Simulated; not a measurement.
Hf3+, 69 electrons, occupied as [Kr] 4d10 4f14 5s1.5 5p6 5d1.5 (fractional occupations, a model configuration). All-electron calculation, scalar-relativistic Kohn-Sham, PBEsol, spin-polarised, spherical densities, finite nucleus; open shells are filled with parallel spins first (spin-orbit coupling, left out, can overturn this in heavy ions); Fermi nuclear charge, rms radius 5.347 fm. Program: a radial shooting solver on a logarithmic mesh with Libxc functionals.

X-ray form factor f0, the Fourier transform of the density (f0(0) = 69):

| sin(theta)/lambda (1/angstrom) | f0 (electrons) |
|---|---|
| 0.05 | 68.375 |
| 0.1 | 66.607 |
| 0.15 | 63.972 |
| 0.2 | 60.802 |
| 0.25 | 57.399 |
| 0.3 | 53.983 |
| 0.4 | 47.611 |
| 0.5 | 42.120 |
| 0.6 | 37.457 |
| 0.8 | 29.998 |
| 1 | 24.479 |
| 1.25 | 19.828 |
| 1.5 | 16.951 |
| 2 | 13.419 |

The calculation behind this took 0.4 s (wall time) on one thread (processor not recorded).
